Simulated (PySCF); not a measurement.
# SnHMe2(NCO), C3H7NOSn: shieldings with and without spin–orbit coupling

Geometry:
```csv
atom,x (Å),y (Å),z (Å)
Sn1,0.066,0.105,0.701
H2,0.070,0.046,2.413
C3,2.017,-0.129,-0.147
H4,2.675,0.687,0.184
H5,1.948,-0.113,-1.244
H6,2.444,-1.089,0.173
C7,-1.046,1.752,-0.091
H8,-2.088,1.691,0.250
H9,-1.024,1.716,-1.189
H10,-0.611,2.704,0.247
N11,-0.976,-1.554,0.142
C12,-1.471,-2.478,-0.436
O13,-1.972,-3.390,-0.981
```

Method: GIAO shieldings at PBE0/pcSseg-1 (x2c-TZVPall-2c with s functions decontracted on Sn), gas phase, Gaussian nuclear model, structure from PBE0-D3(BJ)/def2-SVP; PySCF 2.14 with density-fitted X2C routines.

Equivalent atoms are averaged.

Isotropic shieldings, SFX2C-1e:
| atoms | σ (ppm) |
| --- | --- |
| Sn1 | 2599 |
| O13 | 206.4 |
| N11 | 230.2 |
| C3/C7 | 188.3 |
| C12 | 53.7 |
| H2 | 25.84 |
| H4/H5/H6/H8/H9/H10 | 30.80 |

(1) What does spin–orbit coupling add to each value?

(2) How much does spin–orbit coupling lower the total energy, and what happens to the HOMO–LUMO gap?

Answers

(1) 
```json
{"atoms": "Sn1", "place against the nearest atom past Zn": "itself", "spin change": "+834", "σ, full (ppm)": "3433"}
{"atoms": "O13", "place against the nearest atom past Zn": "3 bonds away", "spin change": "+1.3", "σ, full (ppm)": "207.6"}
{"atoms": "N11", "place against the nearest atom past Zn": "bonded", "spin change": "+6.0", "σ, full (ppm)": "236.2"}
{"atoms": "C3/C7", "place against the nearest atom past Zn": "bonded", "spin change": "-0.6", "σ, full (ppm)": "187.7"}
{"atoms": "C12", "place against the nearest atom past Zn": "2 bonds away", "spin change": "+0.1", "σ, full (ppm)": "53.8"}
{"atoms": "H2", "place against the nearest atom past Zn": "bonded", "spin change": "-1.53", "σ, full (ppm)": "24.31"}
{"atoms": "H4/H5/H6/H8/H9/H10", "place against the nearest atom past Zn": "2 bonds away", "spin change": "-0.11", "σ, full (ppm)": "30.69"}
```

Spin change: spin–orbit X2C less spin-free X2C; at a heavy nucleus it also holds the spin-dependent field terms, which shield all compounds of the element alike (a few ppm at F already). Among H and C the largest spin change is at H2 (bonded): deshielded by 1.53 ppm, so its chemical shift rises against a spin-free estimate.

(2) With screened-nuclear spin–orbit coupling the energy falls by 22.5 eV, nearly all of it in the cores of the heavy atoms; the gap stays at 8.01 eV.

Time and hardware: of two timed runs behind this (inputs of 13 atoms), the shorter took 58 s of wall time and the longer 3.1 min, on one thread of Arm Neoverse V1. The hosts were shared with other jobs, which can slow a run.
